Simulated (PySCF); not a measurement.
## Spinor energies of Cf⁷⁶⁺ (californium, charge +76)

Start: [Ar] 3d4; 3d3/2 filled at m_j = -3/2, -1/2, +1/2, +3/2. Calculated with PySCF 2.14 in an uncontracted even-tempered set (15 s from 30 bohr⁻², ratio 2.8; 13 p from 39 bohr⁻², ratio 2.8; 8 d from 39 bohr⁻², ratio 2.8; 3 f from 120 bohr⁻², ratio 3): generalised Hartree-Fock with the X2C-1e Hamiltonian and a Gaussian nucleus; one run each with spin-orbit coupling (SO) switched off, then screened by Boettger's factors.

```tsv
spinor shell	electrons	ε, spin-free (eV)	ε, screened SO (eV)	weight of nominal j (screened SO)	rms radius, screened SO (bohr)
1s1/2	2	-142148.3	-142014.2	1.000	0.0138
2s1/2	2	-32338.7	-32287.6	1.000	0.0558
2p1/2	2	-27470.9	-31449.9	1.000	0.0464
3s1/2	2	-12330.0	-12313.5	1.000	0.139
3p1/2	2	-10936.6	-11990.2	1.000	0.131
3p3/2	4	-10936.6	-10559.5	1.000	0.149
3d3/2	4	-10006.6	-10149.5	1.000	0.126
```

Problem. Where does 2p3/2 lie, and what is the 2p spin-orbit splitting (screened SO)?

Solution. At -26102.0 eV, 5347.9 eV above 2p1/2.

```
   quantity     spin-free   screened SO
E (hartree)  -26212.72089  -26362.54689
        M_J             0             0
       ⟨J²⟩         4.000         0.000
       ⟨L²⟩         6.000         2.620
       ⟨S²⟩         6.000         2.620
```

Breit and QED terms are absent; they matter most for the inner s and p1/2 levels.

Densities and radii are taken from the X2C orbitals without a picture-change correction, which distorts them close to the nucleus.

Without spin-orbit coupling the j labels of p, d and f shells carry no meaning; the spin-free column gives the mean over the occupied spinors of each nl shell, and its ⟨J²⟩ belongs to a mixture of degenerate components.

Time and hardware: of two timed runs behind this, the shorter needed 8.3 s of wall time and the longer 15 s, on one thread of Arm Neoverse N1. The hosts were shared with other jobs, which can slow a run. Work shared with other runs, such as the integrals, isn't counted.
